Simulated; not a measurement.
The numbers below are computed, except where a source is named.
Correlation energies from several functionals, in hartree. Species: S15+ 1s1; Rn [Rn]; B2+ [He] 2s1; Au+ [Xe] 4f14 5d10. Code: a radial shooting solver on a logarithmic mesh with Libxc functionals. Model: non-relativistic Kohn-Sham, r2SCAN, spin-polarised, spherical densities, point nucleus; meta-GGA in the generalised Kohn-Sham scheme. Every spin shell is full or empty, so the densities are truly spherical. Functionals are evaluated on that one density, not self-consistently.

functional        S15+       Rn        B2+      Au+
PW92         -0.056450  -8.9915   -0.18951  -8.1754
PZ           -0.057045  -9.0019   -0.18869  -8.1816
Wigner               0  -4.6461   -0.11094  -4.2351
Chachiyo     -0.056079  -8.8947   -0.18598  -8.0855
PBE         -0.0061161  -5.3257  -0.055597  -4.8200
LYP                  0  -4.6678  -0.067010  -4.2633
PW91        -0.0099213  -5.7083  -0.065344  -5.1686
AM05         -0.049226  -8.4812   -0.16582  -7.7044
TPSS                 0  -5.3234  -0.053715  -4.8176
SCAN                 0  -5.3419  -0.052735  -4.8452
r2SCAN               0  -5.3618  -0.052813  -4.8577
B95                  0  -6.6058  -0.068231  -5.9672

Timing: 4 timed runs behind this took 0.07 to 0.34 s of wall time each, on one thread (processor not recorded).
